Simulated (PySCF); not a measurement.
## A small calculation by hand: oscillator strength and radiative lifetime

Ga2(mu-F)2(F)2(AsH2)2 (As2F4Ga2H4), SMILES [F][Ga]([AsH2])[F].[AsH2][Ga]([F])[F] (of the two monomers; the molecule is their bridged dimer), neutral, multiplicity 1.

The structure is a stationary point at PBE0-D3(BJ)/def2-SVP. In this isomer two F atoms bridge the Ga atoms, and each Ga carries one terminal F and one terminal AsH2; other isomers of the formula were not compared.

TDA-PBE0/def2-SVP (PySCF 2.14.0) puts the first singlet state with f over 0.02 at 6.28 eV (vertical), with the transition dipole (0.534, 1.780, 0.000) in atomic units.

Task: Find the oscillator strength, the wavelength and the radiative lifetime that this transition would have in vacuum if emission retraced absorption.

Result: 
|μ|² = 3.4536 au, so |μ| = 4.72 D. ΔE = 6.28/27.211 = 0.2308 hartree. f = (2/3) ΔE |μ|² = 0.531 (the program prints 0.532).
λ = 1239.84/6.28 = 197 nm; ν = 50652 cm⁻¹.
Einstein's coefficient A = 0.6670 ν² f s⁻¹ (ν in cm⁻¹) = 9.1e8 s⁻¹, so τ = 1/A = 1.1 ns. This state is S1. The figure is the radiative limit of this one transition; relaxation, internal conversion, crossing to triplets and a medium change what is measured.
